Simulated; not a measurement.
Values are calculated unless marked as measured or tabulated.
Dispersion coefficients C6 (hartree bohr^6) between ground-configuration atoms and ions, from the Casimir-Polder integral (3/pi) of alpha_A(iw) alpha_B(iw). Code: a radial shooting solver on a logarithmic mesh with Libxc functionals. Model: scalar-relativistic Kohn-Sham, LB94 model potential, spin-polarised, spherical densities, finite nucleus; open shells are filled with parallel spins first (spin-orbit coupling, left out, can overturn this in heavy ions); Fermi nuclear charge, rms radius of each element as measured or else 0.836 A^(1/3) + 0.57 fm. Response by self-consistent Sternheimer equations with the Hartree and adiabatic LDA kernel, the relativistic mass of each level held fixed and spin-orbit coupling left out. For heavy and open-shell atoms this level of theory can miss by tens of per cent.

C6,Db,Db+,Db2+,Db3+,Db4+,Db5+,Db6+
Db,724.0,,,,,,
Db+,496.3,347.1,,,,,
Db2+,332.7,236.3,163.3,,,,
Db3+,183.6,134.6,96.00,60.00,,,
Db4+,126.4,94.60,68.84,44.67,34.02,,
Db5+,91.31,69.45,51.45,34.47,26.75,21.38,
Db6+,79.94,61.02,45.40,30.65,23.91,19.19,17.24

Static polarisabilities (bohr^3): Db ([Rn] 5f14 6d3 7s2) 59.37, Db+ ([Rn] 5f14 6d2 7s2) 33.92, Db2+ ([Rn] 5f14 6d2 7s1) 20.65, Db3+ ([Rn] 5f14 6d2) 9.251, Db4+ ([Rn] 5f14 6d1) 5.549, Db5+ ([Rn] 5f14) 3.588, Db6+ ([Rn] 5f13) 3.077. The combination rule 2 Ca Cb / ((alpha_b/alpha_a) Ca + (alpha_a/alpha_b) Cb) gives 236.4 for Db+-Db2+, against 236.3 from the integral.

Cost: 7 timed runs behind this needed 2 to 5.3 s of wall time each (median 2.2 s), on one thread (processor not recorded).
